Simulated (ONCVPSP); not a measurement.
Configuration tests for thorium (ONCV)

ONCVPSP 4.0.1 input, shortened (lines: element, Z, core and valence counts, functional; n l f; lmax; l rc ep ncon nbas qcut; lloc lpopt rc5 dvloc0; l nproj debl; icmod fcfact rcfact), PBE, scalar-relativistic:

```
  Th 90.00   13    4        4      upf
    1    0    2.00
    2    0    2.00
    2    1    6.00
    3    0    2.00
    3    1    6.00
    3    2   10.00
    4    0    2.00
    4    1    6.00
    4    2   10.00
    4    3   14.00
    5    0    2.00
    5    1    6.00
    5    2   10.00
    6    0    2.00
    6    1    6.00
    6    2    2.00
    7    0    0.50
    3
    0    2.45    0.00    3    6    5.40
    1    2.45    0.00    4    7    5.20
    2    2.90    0.00    4    7    2.90
    3    2.20    0.10    4    7    5.90
    4    3    2.15    6.00
    0    2    1.70
    1    3    0.70
    2    2    3.20
    3    1    0.70
    3    5.25    1.15
```

In the p channel the program set the typed energies aside and used -1.200, 0.250, 0.950 Ha. In the f channel the program set the typed energies aside and used -0.482 Ha.

Energies are relative to the spin-unpolarised reference configuration 6s2 6p6 6d2 7s0.5; without spin polarisation the order of configurations can differ from experiment.

Task: Give the all-electron excitation energy and the error of the potential for: 6s2 6p6 6d2 7s2; 6s2 6p6 6d2 7s1; 6s2 6p6 6d2 7s0; 5f1 6s2 6p6 6d1 7s1.

Result:

```csv
valence configuration,charge,ΔE all-electron (eV),error AE − PS (meV)
6s2 6p6 6d2 7s2,0,-12.286,+0.9
6s2 6p6 6d2 7s1,+1,-5.400,+1.2
6s2 6p6 6d2 7s0,+2,6.783,-2.4
5f1 6s2 6p6 6d1 7s1,+1,-5.653,+72
```

Levels in the configuration 6s2 6p6 6d2 7s0:

| level | all-electron (eV) | pseudo (eV) |
| --- | --- | --- |
| 6s | -58.797 | -58.813 |
| 6p | -36.161 | -36.165 |
| 6d | -14.895 | -14.892 |

The ONCVPSP run behind this took 6 s on one thread (processor not recorded).
